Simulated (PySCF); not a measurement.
C6H13PSe.
Numbering: `[CH3:1][CH:2]([CH3:3])[C@H:4]1[CH2:5][P@H:6](=[Se:7])[CH2:8]1` (hydrogens: H9, H10, H11 on C1; H12 on C2; H13, H14, H15 on C3; H16 on C4; H17, H18 on C5; H19 on P6; H20, H21 on C8)

Geometry (PBE0-D3(BJ)/def2-SVP, Å), atoms numbered from 1 in this order:
```xyz
21
C6H13PSe angstrom
C     -1.316    1.473   -0.908
C     -0.909    0.092   -0.408
C     -1.936   -0.471    0.568
C      0.481    0.125    0.220
C      1.073   -1.234    0.671
P      2.752   -0.629    0.187
Se     4.119    0.025    1.619
C      1.649    0.561   -0.700
H     -0.605    1.864   -1.652
H     -2.311    1.448   -1.377
H     -1.358    2.193   -0.074
H     -0.852   -0.589   -1.280
H     -2.936   -0.513    0.109
H     -1.676   -1.489    0.895
H     -2.009    0.161    1.468
H      0.459    0.799    1.094
H      0.947   -1.525    1.722
H      0.761   -2.062    0.013
H      3.274   -1.536   -0.783
H      1.499    0.236   -1.743
H      1.954    1.616   -0.678
```

Computed with PySCF at PBE0/pcSseg-1, non-relativistic, on one gas-phase PBE0-D3(BJ)/def2-SVP geometry that isn't relaxed in the solvent. The solvent is an IEF-PCM continuum (Bondi radii, 1.10 Å for H, scaled by 1.2). The model holds no explicit solvent molecules, cavitation or dispersion. Spin–orbit coupling is left out although an atom past zinc is present.

```
run  E − E(gas) (kJ/mol)  HOMO (eV)  HOMO–LUMO gap (eV)  dipole (D)
gas                 0.00      -6.11                6.43        4.82
  P               -33.56      -6.46                6.89        6.96
  Q               -27.68      -6.40                6.81        6.57
```

Question: The runs were made in acetonitrile and tetrahydrofuran. Which run belongs to which solvent?

Answer: P = acetonitrile, Q = tetrahydrofuran. The dielectric constants are 7.426 (tetrahydrofuran), 35.69 (acetonitrile), and the energy falls further as ε rises. In this model the ground state sees the solvent through ε alone.

Question: How constant is the ratio of the lowering to (ε − 1)/(2ε + 1)?

Answer: 
```json
{"solvent": "tetrahydrofuran", "(ε − 1)/(2ε + 1)": "0.405", "E − E(gas) (kJ/mol)": "-27.68", "ratio (kJ/mol)": "-68.3", "polarisation term (kJ/mol)": "-34.97"}
{"solvent": "acetonitrile", "(ε − 1)/(2ε + 1)": "0.479", "E − E(gas) (kJ/mol)": "-33.56", "ratio (kJ/mol)": "-70.0", "polarisation term (kJ/mol)": "-44.51"}
```

The ratio changes by +2.5 % in size from tetrahydrofuran to acetonitrile. The polarisation term is half the interaction of the solute with the induced surface charges.

Timing: 3 timed runs behind this (PBE0/pcSseg-1 NMR shielding; inputs of 21 atoms) took 56 to 74 s of wall time each, on one thread of Arm Neoverse V1. The hosts were shared with other jobs, which can slow a run.
